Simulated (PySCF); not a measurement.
Ranking problems on computed properties.

All species are isolated and taken at one optimised geometry, non-relativistic unless stated. Electronic properties by PySCF.

Dipoles, sizes and rotational constants follow the conformer. The torsions of the flexible species, by atom-mapped SMILES:
- `[CH2:1]=[CH:2][C:3](=[O:4])[O:5][SiH2:6][SiH3:7]`: C1–C2–C3–O4 1°, C2–C3–O5–Si6 180°, C3–O5–Si6–Si7 0°
- `[CH3:1][CH2:2][O:3][SiH:4]([NH2:5])[NH2:6]`: C1–C2–O3–Si4 157°, C2–O3–Si4–N5 65°, H–N5–Si4–O3 172°, H–N5–Si4–O3 -52°, H–N6–Si4–O3 -28°, H–N6–Si4–O3 -163°
- `[CH3:1][CH2:2][CH2:3][Si:4]([PH2:5])([PH2:6])[Cl:7]`: C1–C2–C3–Si4 -67°, C2–C3–Si4–P5 -47°, H–P5–Si4–C3 94°, H–P5–Si4–C3 -173°, H–P6–Si4–C3 -111°, H–P6–Si4–C3 156°
- `[CH2:1]=[CH:2]/[N:3]=[C:4](\[CH3:5])[CH2:6][CH2:7][F:8]`: C1–C2–N3–C4 -61°, N3–C4–C6–C7 90°, C4–C6–C7–F8 69°

The conformers of `[H]/N=C1\CCCC[C@@H]1F` aren't listed.

Question: Rank by HOMO energy, lowest first (PBE0/def2-SVPD at GFN2-xTB geometries).
A. `C=CC(=O)O[SiH2][SiH3]`
B. `CCO[SiH](N)N`
C. `[SiH3]c1nnsc1[SiH3]`
D. `CCC[Si](P)(P)Cl`

Answer: A (-8.10 eV), C (-7.54 eV), B (-7.33 eV), D (-7.09 eV).

Question: Rank by HOMO–LUMO gap, lowest first (PBE0/def2-SVPD at GFN2-xTB geometries).
A. `C=CC(=O)O[SiH2][SiH3]`
B. `C([Si](Cl)(P)P)CC`
C. `CCO[SiH](N)N`
D. `[H]/N=C1\CCCC[C@@H]1F`
E. `[SiH3]c1snnc1[SiH3]`

Answer: E (5.50 eV), A (6.40 eV), B (6.62 eV), D (7.11 eV), C (7.80 eV).

Question: Rank by static isotropic polarisability, lowest first (PBE0/def2-SVPD at GFN2-xTB geometries).
A. `[H]/N=C1\CCCC[C@@H]1F`
B. `s1nnc(c1[SiH3])[SiH3]`
C. `CCC[Si](P)(P)Cl`
D. `O(CC)[SiH](N)N`
E. `C=CC(=O)O[SiH2][SiH3]`

Answer: D (70.9 au), A (75.8 au), E (99.3 au), B (106.8 au), C (131.3 au).

Question: Rank by lowest singlet excitation, lowest first (TDDFT PBE0/def2-SVPD at GFN2-xTB geometries).
A. `C(C=C)(O[SiH2][SiH3])=O`
B. `C1(=N\[H])/[C@H](CCCC1)F`
C. `CCC[Si](P)(P)Cl`
D. `CCO[SiH](N)N`
E. `[SiH3]c1nnsc1[SiH3]`

Answer: E (3.85 eV), A (4.84 eV), B (5.15 eV), C (5.41 eV), D (6.47 eV).

Question: Give the two extremes of that set as wavelengths.

Answer: `[SiH3]c1nnsc1[SiH3]`: 322 nm; `CCO[SiH](N)N`: 192 nm.

Question: Rank by lowest triplet excitation (Tamm–Dancoff), lowest first (TDA PBE0/def2-SVPD at GFN2-xTB geometries).
A. `[SiH3]c1nnsc1[SiH3]`
B. `CCC[Si](P)(P)Cl`
C. `[H]/N=C1\CCCC[C@@H]1F`
D. `C(=C)C(=O)O[SiH2][SiH3]`
E. `CCO[SiH](N)N`

Answer: A (3.20 eV), D (3.82 eV), C (4.34 eV), B (4.66 eV), E (6.15 eV).

Question: By how much do the two ends of that ranking differ?

Answer: By 2.95 eV, between `CCO[SiH](N)N` and `[SiH3]c1nnsc1[SiH3]`.

Question: Rank by smallest rotational constant, highest first (GFN2-xTB).
A. `CCC[Si](P)(P)Cl`
B. `C=C/N=C(\C)CCF`
C. `C=CC(=O)O[SiH2][SiH3]`
D. `CCO[SiH](N)N`

Answer: D (1.312 GHz), B (0.952 GHz), C (0.842 GHz), A (0.753 GHz).

Time and hardware: 6 timed runs behind this (inputs of 13 to 18 atoms) needed 34 s to 1.8 min of wall time each (median 38 s), on one thread of various Arm Neoverse and Intel Xeon processors (where recorded). Some hosts were shared, so the times are rough.
